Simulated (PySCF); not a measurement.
Fast rotation and ring inversion assumed for equivalent nuclei, isolated molecule, non-relativistic, a single conformation. GFN2-xTB structure; shieldings: GIAO PBE0/pcSseg-1; PySCF.

Chemical shifts δ = σref − σ; TMS for 1H (σ = 31.72 ppm) and 13C (σ = 186.93 ppm), all at this level. Shifts are as computed. Against solution values, carbons near 30 ppm lie about +3 ppm off and those near 130 ppm about +5 ppm; carbons on Cl a further +6 ppm. Of 1211 compounds with measured shifts, 218 miss one by over three times the rms of a fit or turn the order of signals round; such compounds aren't used in these exercises. Carbons bonded to Cl come out too deshielded.

**Question.** Order these molecules by the shift of their most shielded carbon, lowest δ first.
A. CO[SiH](OC)c1ccco1
B. CCC(F)(F)C(=O)Cl
C. C[SiH](C)/C=C/C(=O)OC=O

**Answer.** C (-2.7 ppm, methyl carbon bonded to Si), B (8.8 ppm, methyl carbon), A (52.1 ppm, methyl carbon bonded to O).

**Question.** Order these molecules by the shift of their most shielded carbon-bound hydrogen, lowest δ first.
A. CCC(F)(F)C(=O)Cl
B. C[SiH](C)/C=C/C(=O)OC=O
C. CO[SiH2]/C=C(/OC)[SiH2]Cl
D. CO[SiH](OC)c1ccco1

**Answer.** B (0.29 ppm, hydrogen on a methyl carbon bonded to Si), A (1.01 ppm, hydrogen on a methyl carbon), C (3.71 ppm, hydrogen on a methyl carbon bonded to O), D (4.06 ppm, hydrogen on a methyl carbon bonded to O).

**Question.** How many 13C and 1H signals does each give (equivalence by symmetry and fast rotation, but not about amide C–N or C=N bonds)? `C[SiH](C)/C=C/C(=O)OC=O`, `CCC(F)(F)C(=O)Cl`, `CO[SiH](OC)c1ccco1`, `CO[SiH2]/C=C(/OC)[SiH2]Cl`

**Answer.** C[SiH](C)/C=C/C(=O)OC=O: 5 C, 5 H; CCC(F)(F)C(=O)Cl: 4 C, 2 H; CO[SiH](OC)c1ccco1: 5 C, 5 H; CO[SiH2]/C=C(/OC)[SiH2]Cl: 4 C, 5 H.

Timing: 4 timed runs behind this (PBE0/pcSseg-1 NMR shielding; inputs of 13 to 20 atoms) needed 17 s to 2.7 min of wall time each, on one thread of various Arm Neoverse and Intel Xeon processors. The hosts were shared, so the times are rough.
